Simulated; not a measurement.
Isoelectronic series with 12 electrons, each ion in its NIST ground configuration. Method: scalar-relativistic Kohn-Sham, r2SCAN, spin-polarised, spherical densities, finite nucleus; meta-GGA in the generalised Kohn-Sham scheme; Fermi nuclear charge, rms radius of each element as measured or else 0.836 A^(1/3) + 0.57 fm; computed with a radial shooting solver on a logarithmic mesh with Libxc functionals. Total energies (hartree) and orbital eigenvalues (eV):

| ion | configuration | E (hartree) | 3s | 2p |
|---|---|---|---|---|
| Mg | [Ne] 3s2 | -200.37071 | -4.8183 | -48.1298 |
| Ca8+ | [Ne] 3s2 | -658.33245 | -179.0096 | -502.3172 |
| Ni16+ | [Ne] 3s2 | -1393.74547 | -554.6309 | -1401.212 |
| Kr24+ | [Ne] 3s2 | -2413.57222 | -1132.943 | -2745.990 |
| Ru32+ | [Ne] 3s2 | -3728.13228 | -1920.944 | -4544.387 |
| Te40+ | [Ne] 3s2 | -5351.41270 | -2928.907 | -6807.201 |
| Nd48+ | [Ne] 3s2 | -7301.8572 | -4170.843 | -9548.086 |
| Er56+ | [Ne] 3s2 | -9603.4619 | -5665.443 | -12783.63 |
| Os64+ | [Ne] 3s2 | -12287.7981 | -7437.730 | -16533.51 |
| Po72+ | [Ne] 3s2 | -15396.4956 | -9521.374 | -20820.72 |

Timing: 10 timed runs behind this needed 0.12 to 0.16 s of wall time each (median 0.13 s), on one thread (processor not recorded).
